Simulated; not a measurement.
`[CH3][Ga]([SH])[CH2]F` and `CB(S)CF` differ in one element.

PBE0-D4/def2-TZVP geometries, multiplicity 1. Each molecule was computed in one conformer, which needn't be the lowest.

Scalar relativity is left out up to krypton.

| property | `[CH3][Ga]([SH])[CH2]F` |
| --- | --- |
| HOMO–LUMO gap (PBE0/def2-TZVPP) / eV | 6.71 |
| HOMO energy (PBE0/def2-TZVPP) / eV | -7.58 |
| LUMO energy (B3LYP/def2-TZVPP) / eV | -1.14 |
| size of the dipole moment (B3LYP/def2-TZVPP) / D | 1.07 |
| LUMO energy (PBE/def2-TZVPP) / eV | -1.65 |
| HOMO energy (PBE/def2-TZVPP) / eV | -6.38 |

What does the change do to each property? (Best estimate.)

Computed: 
```tsv
property	`CB(S)CF`	shift
HOMO–LUMO gap (PBE0/def2-TZVPP) / eV	7.41	0.70
HOMO energy (PBE0/def2-TZVPP) / eV	-8.10	-0.52
LUMO energy (B3LYP/def2-TZVPP) / eV	-0.88	0.26
size of the dipole moment (B3LYP/def2-TZVPP) / D	1.27	0.20
LUMO energy (PBE/def2-TZVPP) / eV	-1.64	0.01
HOMO energy (PBE/def2-TZVPP) / eV	-6.87	-0.49
```

With PBE0 the HOMO falls by 0.52 eV and the LUMO rises by 0.19 eV, so the gap widens by about 0.71 eV. PBE moves the HOMO by -0.49 eV and ωB97M-V by -0.51 eV. Dipoles are sizes alone; their direction can turn.

B3LYP here is the variant with VWN-RPA as its local correlation; programs differ in this.

Positive LUMOs are unbound, so they and the gaps depend on the basis.

Wall-clock times of runs on species here (11 atoms): PBE0-D4/def2-TZVPP single point (2 runs), 2.8 to 3.7 s each; wB97M-V/def2-TZVPP single point (2 runs), 11 to 14 s each; PBE0-D4/def2-TZVP relaxation (2 runs), 21 to 32 s each. They ran on 4 threads of Arm Neoverse V1 or Arm Neoverse V2. The hosts were shared, and the program was a development build.
